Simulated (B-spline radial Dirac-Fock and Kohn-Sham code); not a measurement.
# Ionisation of each subshell: Hs⁹⁰⁺

System: Hs⁹⁰⁺, [Ne] 3s2 3p6 (predicted ground configuration); nuclear rms radius 5.9666 fm (A = 269).

These are calculated numbers from an atomic code on a B-spline grid; the model is Dirac-Fock ΔSCF + Breit + QED. No correlation. Energies are counted from the vacuum level.

All terms are in eV, carry their sign (relaxation lowers the binding energy) and add up to the binding energy; ⟨r⟩ is the mean radius of the orbital in the initial state.

```
subshell  −ε (Koopmans)  relaxation    Breit  self-energy  vacuum polarisation  binding energy  ⟨r⟩ (bohr)
      1s       183427.0      -50.65  -857.97      -685.64               223.75        182056.5       0.011
      2s        43724.0      -11.02  -115.44      -129.52                42.17         43510.2       0.043
   2p1/2        42759.0      -15.80  -189.02       -25.50                 9.28         42537.9       0.034
   2p3/2        33789.5       -9.49   -80.42       -12.71                -0.96         33685.9       0.046
      3s        17064.3       -1.37   -28.62       -33.53                11.23         17012.0       0.109
   3p1/2        16668.0       -1.90   -46.45        -7.98                 2.87         16614.6       0.100
   3p3/2        14246.2       -1.13   -19.81        -4.60                -0.26         14220.4       0.119
```

For the deepest level, K (1s), the Breit terms make up -0.471 % of the binding energy, QED -0.254 % and orbital relaxation -0.028 %.

Going to the tabulated ground configuration of the next ion removes an electron from M3 (3p3/2), computed at 14220.4 eV. NIST lists 14200 ± 300 eV as the ionisation energy of this species (theoretical), -20.44 eV from the computed value, within the stated uncertainty.
